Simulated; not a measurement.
Reactions of BH₅O₃Si (`OB(O)O[SiH3]`).

Program: an electronic-structure code. Geometries: PBE0-D4/def2-TZVP. ΔE: electronic, gas phase. CCSD(T)/CBS adds triple-zeta CCSD(T) − MP2 to the extrapolated MP2 energy (def2 sets, frozen cores). Elements past krypton have def2 core potentials. For Ge, Te outer-core shells are correlated without core-valence functions, which leaves a few kJ/mol of doubt a bond. Scalar relativity is left out up to krypton. Each species was taken in one conformer, which may not be the lowest.

(1) Order these by ΔE at CCSD(T)/CBS, lowest first. (An estimate is asked.)
A. `OB(O)O[SiH3]` + `BCBCC` → `CCB(O)O[SiH3]` + `BCBO`
B. `OB(O)O[SiH3]` + `FC(F)(F)C1=CC(C(F)(F)F)=[O+][Al-]([F])([F])[O]1` → `O[B-]1(O)OC(C(F)(F)F)=CC(C(F)(F)F)=[O+]1` + `[F][Al]([F])[O][SiH3]`
C. `OB(O)O[SiH3]` + H₂Te → `OB(O)[TeH]` + `O[SiH3]`
D. `OB(O)O[SiH3]` + `NCOCO` → `NB(O)O[SiH3]` + `OCOCO`
E. `OB(O)O[SiH3]` + `[OH][GeH3]` → `OB(O)[O][GeH3]` + `O[SiH3]`
F. `OB(O)O[SiH3]` + `CO[Si](F)(F)F` → `COB(O)O[SiH3]` + `O[Si](F)(F)F`

Largest T1 diagnostic: 0.015, for `O[B-]1(O)OC(C(F)(F)F)=CC(C(F)(F)F)=[O+]1`.

Answers

(1) A (-16.5 kJ/mol), E (-5.4 kJ/mol), F (+11.3 kJ/mol), D (+27.4 kJ/mol), C (+94.2 kJ/mol), B (+147.1 kJ/mol).

Wall-clock times of runs on species here: PBE0-D4/def2-TZVP vibrational analysis (11 runs), 1.5 s to 2.7 min each. They ran on 2 to 4 threads of various Arm Neoverse and Intel Xeon processors (where recorded). Some shared hosts; development build.
